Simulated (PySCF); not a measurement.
The same groups moved round the core (propene hydroxy+silyl). Gas-phase values, no solvent. One relaxed conformer stands for each flexible species; it need not be the lowest. Strings in code marks are SMILES.

Level of theory: PBE-D3(BJ)/def2-TZVP // PBE0-D3(BJ)/def2-TZVP in PySCF. All candidates: neutral, multiplicity 1. Excitations are Tamm–Dancoff values on a coarser integration grid. The basis has no diffuse functions, so Rydberg states are missing or too high.

The brightest of the four lowest singlets (TDA) is 6.19 eV and the LUMO comes out as -0.54 eV. The HOMO comes out as -5.25 eV.

### Question
Which member has these values?
(A) `O/C=C\C[SiH3]` (H–O–C–C torsion 4°, C–C–C–Si torsion -89°)
(B) `O/C=C/C[SiH3]` (H–O–C–C torsion -1°, C–C–C–Si torsion -111°)
(C) `C/C(O)=C\[SiH3]` (C–C–O–H torsion 180°)
(D) `C=C[C@@H](O)[SiH3]` (C–C–C–Si torsion 120°, Si–C–O–H torsion -66°)

### Answer
A, `O/C=C\C[SiH3]` (H–O–C–C torsion 4°, C–C–C–Si torsion -89°). The others give `C=C[C@@H](O)[SiH3]` (C–C–C–Si torsion 120°, Si–C–O–H torsion -66°): 5.39 eV, -0.98 eV, -5.94 eV; `C/C(O)=C\[SiH3]` (C–C–O–H torsion 180°): 6.05 eV, -0.91 eV, -5.56 eV; `O/C=C/C[SiH3]` (H–O–C–C torsion -1°, C–C–C–Si torsion -111°): 5.98 eV, -0.40 eV, -5.21 eV
